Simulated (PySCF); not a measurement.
# Levels along the 29-electron series

One electron added to the closed shell [Ar] 3d10: EOM-EA-CCSD calculated with PySCF 2.14, two-component X2C-1e with screened spin-orbit coupling, each ion in its own even-tempered basis, [Ar] frozen, the virtual space cut to natural spinors and corrected at second order; no Breit or QED terms. Binding energy of 4s1/2 and energies of the other levels above it, in eV.

```json
{"ion": "Rn(57+)", "4s1/2 binding": "3774.6", "4p1/2 − 4s1/2": "130.08", "4p3/2 − 4s1/2": "362.75", "NIST ionisation energy": "3777 ± 3 (s)"}
{"ion": "Ra(59+)", "4s1/2 binding": "4037.5", "4p1/2 − 4s1/2": "135.75", "4p3/2 − 4s1/2": "398.83", "NIST ionisation energy": "4040 ± 4 (s)"}
{"ion": "Ac(60+)", "4s1/2 binding": "4172.3", "4p1/2 − 4s1/2": "138.00", "4p3/2 − 4s1/2": "417.45", "NIST ionisation energy": "4175 ± 4 (s)"}
{"ion": "Th(61+)", "4s1/2 binding": "4310.7", "4p1/2 − 4s1/2": "141.17", "4p3/2 − 4s1/2": "437.85", "NIST ionisation energy": "4313 ± 4 (s)"}
{"ion": "Pa(62+)", "4s1/2 binding": "4452.1", "4p1/2 − 4s1/2": "144.41", "4p3/2 − 4s1/2": "459.24", "NIST ionisation energy": "4454 ± 5 (s)"}
{"ion": "Cm(67+)", "4s1/2 binding": "5202.3", "4p1/2 − 4s1/2": "159.93", "4p3/2 − 4s1/2": "580.51", "NIST ionisation energy": "5200 ± 40 (t)"}
{"ion": "Bk(68+)", "4s1/2 binding": "5362.2", "4p1/2 − 4s1/2": "162.15", "4p3/2 − 4s1/2": "607.63", "NIST ionisation energy": "5360 ± 50 (t)"}
{"ion": "Cf(69+)", "4s1/2 binding": "5524.5", "4p1/2 − 4s1/2": "167.82", "4p3/2 − 4s1/2": "637.97", "NIST ionisation energy": "5520 ± 50 (t)"}
{"ion": "Es(70+)", "4s1/2 binding": "5690.1", "4p1/2 − 4s1/2": "169.31", "4p3/2 − 4s1/2": "667.32", "NIST ionisation energy": "5690 ± 60 (t)"}
```

Question: Estimate the missing row, Fr(58+).

Answer: The calculation gives 4s1/2 binding 3904.7; 4p1/2 − 4s1/2 132.67; 4p3/2 − 4s1/2 380.20. The NIST ionisation energy is 3907 ± 4 (s).

Each ion has its own basis, which adds noise of up to about 0.1 % of the binding energies along the series.

The 4p interval goes from 232.7 to 498.0 eV, as Z to the power 5.41; a hydrogen-like ion gives 4, and the power is higher where the screened charge Z − σ still grows faster than Z or where Zα is large.

NIST values marked (s) are semi-empirical, (t) theoretical.

Run times: 9 of the runs behind this (PySCF) needed 4 to 16 s of wall time each (median 11 s), on one thread of various AMD EPYC and Arm Neoverse processors. The hosts were shared with other jobs. Work shared with other runs, such as the integrals, isn't counted.
